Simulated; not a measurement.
## Reading a saddle point

A first-order saddle point of C$_{3}$H$_{10}$Si, closed shell, PBE0-D4/def2-TZVP, with one imaginary mode of 1087i cm⁻¹:

```
14
angstrom
Si 0.6773 -0.7021 1.2741
C -0.6754 -0.0420 -0.3324
C -0.1352 -0.2396 -1.7230
C -0.4438 1.1497 0.3717
H 0.6200 0.8894 1.5256
H -0.5971 -0.8093 2.0502
H 1.6916 -0.4072 0.2172
H 1.4283 -1.8276 1.9644
H -1.5989 -0.5632 -0.1056
H -0.8194 0.1880 -2.4644
H 0.8342 0.2473 -1.8441
H -0.0077 -1.2966 -1.9649
H 0.1904 1.9128 -0.0704
H -1.1643 1.5006 1.1018
```

Basis: def2-TZVPP and def2-QZVPP; cores frozen in the correlated methods. Extrapolation: Hartree–Fock as exp(−7.88 √X), correlation as X^−2.97.

(1) Which contacts change along the imaginary mode, and what lies on either side? (A judgement: the text doesn't fix the answer.)

(2) Which side is lower, and how far does the saddle lie above each? (To be estimated.)

T1 diagnostic: at most 0.016.

Answers

(1) By the calculation: The step is C₃H₁₀Si (CC(C)[SiH3]) → C₃H₆ (C=CC) + SiH₄, with the molecules in contact on both sides. Shortening one way: Si1–H5; lengthening the same way: Si1–C2, C4–H5.
| pair | one side (Å) | saddle (Å) | other side (Å) |
| --- | --- | --- | --- |
| Si1–H5 | 3.04 | 1.61 | 1.48 |
| Si1–C2 | 1.88 | 2.20 | 3.64 |
| C4–H5 | 1.09 | 1.59 | 3.30 |

(2) The calculation gives: The side with Si1–C2, C4–H5 short is lower by 113.8 kJ/mol; the saddle lies 347.7 kJ/mol above it and 233.8 kJ/mol above the other (CCSD(T) at an estimated basis limit (MP2 extrapolated from triple and quadruple zeta, plus CCSD(T) − MP2 in triple zeta); electronic energies).

For scale, one of the runs: CCSD(T)/def2-TZVPP, 275 basis functions, launched by `dft run in.yaml --threads 4 --pin off --events-out ev --progress --plain --max-ram 9574MiB`. The run took 2.9 min on 4 CPU threads of an Arm Neoverse V2 (shared host), with 7.4 GiB of host memory at its peak.
